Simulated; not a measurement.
Program: an electronic-structure code. Geometries: PBE0-D4/def2-TZVP. ΔE: electronic, gas phase. CCSD(T)/CBS is the MP2 limit (def2-TZVPP, def2-QZVPP) plus CCSD(T) − MP2 in def2-TZVPP, frozen cores. DFT in def2-TZVPP. B3LYP here is the variant with VWN-RPA as its local correlation; programs differ in this. Scalar relativity is left out up to krypton. One conformer a species, not always the lowest.

Reaction (formal exchange of groups at a Zn–C bond): `C[S][Zn][CH3]` + `CCC(CC)C(C)C` → `C[S][Zn][CH](C)C` + `CCC(C)CC`

```json
{"level": "PBE-D4", "ΔE (kJ/mol)": "19.3", "difference from CCSD(T)/CBS": "-8.0"}
{"level": "r2SCAN-D4", "ΔE (kJ/mol)": "23.3", "difference from CCSD(T)/CBS": "-4.0"}
{"level": "B3LYP-D4", "ΔE (kJ/mol)": "20.4", "difference from CCSD(T)/CBS": "-6.9"}
{"level": "ωB97X-V", "ΔE (kJ/mol)": "26.5", "difference from CCSD(T)/CBS": "-0.8"}
{"level": "ωB97M-V", "ΔE (kJ/mol)": "28.1", "difference from CCSD(T)/CBS": "0.8"}
{"level": "PBE", "ΔE (kJ/mol)": "13.4", "difference from CCSD(T)/CBS": "-13.9"}
{"level": "PBE0", "ΔE (kJ/mol)": "17.6", "difference from CCSD(T)/CBS": "-9.7"}
{"level": "B3LYP", "ΔE (kJ/mol)": "11.8", "difference from CCSD(T)/CBS": "-15.5"}
{"level": "HF/def2-TZVPP", "ΔE (kJ/mol)": "14.4", "difference from CCSD(T)/CBS": "-12.9"}
{"level": "CCSD/def2-TZVPP", "ΔE (kJ/mol)": "25.6", "difference from CCSD(T)/CBS": "-1.7"}
{"level": "CCSD(T)/def2-TZVPP", "ΔE (kJ/mol)": "27.0", "difference from CCSD(T)/CBS": "-0.3"}
{"level": "HF/def2-QZVPP", "ΔE (kJ/mol)": "14.9", "difference from CCSD(T)/CBS": "-12.4"}
{"level": "MP2/def2-QZVPP", "ΔE (kJ/mol)": "29.3", "difference from CCSD(T)/CBS": "2.0"}
{"level": "SCS-MP2/def2-QZVPP", "ΔE (kJ/mol)": "24.9", "difference from CCSD(T)/CBS": "-2.4"}
{"level": "HF/CBS(def2)", "ΔE (kJ/mol)": "15.0", "difference from CCSD(T)/CBS": "-12.3"}
{"level": "CCSD/CBS(def2)", "ΔE (kJ/mol)": "25.9", "difference from CCSD(T)/CBS": "-1.4"}
{"level": "CCSD(T)/CBS", "ΔE (kJ/mol)": "27.3", "difference from CCSD(T)/CBS": "0"}
```

Largest T1 diagnostic among the species: 0.013.

The D4 term adds +8.6 kJ/mol with B3LYP and +5.3 kJ/mol with PBE0; it sums over pairs of atoms, weighted by their polarisabilities, and B3LYP, whose exchange is more repulsive, gets the larger term. In def2-TZVPP, CCSD(T) changes the Hartree–Fock value by +12.6 kJ/mol (the triples alone add +1.4 kJ/mol) and MP2 changes it by +14.6 kJ/mol. From PBE to PBE0 (25 % exact exchange), in def2-TZVPP and without D4, ΔE moves by +4.2 kJ/mol.

CCSD(T)/CBS has its own doubt, a few kJ/mol, so smaller differences from it don't rank the levels.

Wall-clock times of runs on species here (10 to 26 atoms): PBE-D4/def2-TZVPP single point (4 runs), 2.1 to 4.1 s each on 2 to 6 threads, plus one NVIDIA H100 GPU for 3 of the runs; wB97X-V/def2-TZVPP single point (4 runs), 3 to 8.5 s each on 2 to 6 threads, plus one NVIDIA H100 GPU for 3 of the runs; MP2/def2-QZVPP single point (2 runs), 4.9 to 9 s each on one NVIDIA H100 GPU, with 2 to 6 threads; PBE0-D4/def2-TZVP vibrational analysis (2 runs), 2.2 min each on 2 to 4 threads, plus one NVIDIA H100 GPU for one of the runs. They ran on AMD EPYC 7R13 or Arm Neoverse V2 (where recorded). Some hosts and some GPUs were shared, and the program was a development build.
